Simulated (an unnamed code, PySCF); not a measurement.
The same groups moved round the core (naphthalene chloro+silyl). Isolated molecules, 0 K electronic values unless said otherwise. Strings in code marks are SMILES.

Quantity: electronic energy of isomers of C10H9ClSi relative to `[SiH3]c1cc2ccccc2cc1Cl`, in eV. The restricted reference of `[SiH3]c1c(Cl)ccc2ccccc12`, `[SiH3]c1cc(Cl)c2ccccc2c1`, `[SiH3]c1cc(Cl)cc2ccccc12`, `[SiH3]c1cc2ccccc2cc1Cl`, `[SiH3]c1ccc(Cl)c2ccccc12`, `[SiH3]c1ccc2c(Cl)cccc2c1`, `[SiH3]c1ccc2cc(Cl)ccc2c1`, `[SiH3]c1ccc2ccc(Cl)cc2c1`, `[SiH3]c1ccc2cccc(Cl)c2c1`, `[SiH3]c1ccc2ccccc2c1Cl`, `[SiH3]c1cccc2c(Cl)cccc12`, `[SiH3]c1cccc2cc(Cl)ccc12` and `[SiH3]c1cccc2cccc(Cl)c12` is unstable towards unrestricted orbitals.

Level 1: frozen-core CCSD(T)/cc-pVDZ // PBE0-D4/def2-SVP (unnamed code)
Level 2: PBE-D3(BJ)/def2-TZVP // PBE0-D4/def2-SVP (PySCF)
Level 3: B3LYP/3-21G // PBE0-D4/def2-SVP (PySCF)
Level 4: HF/3-21G // PBE0-D4/def2-SVP (PySCF)

```csv
species,level 1,level 2,level 3,level 4
`[SiH3]c1ccc2cc(Cl)ccc2c1`,0.039,0.046,0.061,0.039
`[SiH3]c1c(Cl)ccc2ccccc12`,0.112,0.084,0.119,0.170
`[SiH3]c1cccc2c(Cl)cccc12`,0.073,0.064,0.092,0.113
`[SiH3]c1ccc2ccccc2c1Cl`,0.030,0.020,0.014,0.046
`[SiH3]c1cccc2cccc(Cl)c12`,0.218,0.181,0.237,0.308
`[SiH3]c1ccc2ccc(Cl)cc2c1`,0.041,0.050,0.063,0.040
`[SiH3]c1ccc2cccc(Cl)c2c1`,0.056,0.062,0.066,0.066
`[SiH3]c1cccc2cc(Cl)ccc12`,0.054,0.050,0.089,0.085
`[SiH3]c1ccc(Cl)c2ccccc12`,0.066,0.054,0.091,0.117
`[SiH3]c1cc(Cl)cc2ccccc12`,0.049,0.047,0.085,0.082
`[SiH3]c1cc(Cl)c2ccccc2c1`,0.047,0.053,0.056,0.056
`[SiH3]c1ccc2c(Cl)cccc2c1`,0.055,0.061,0.061,0.060
```
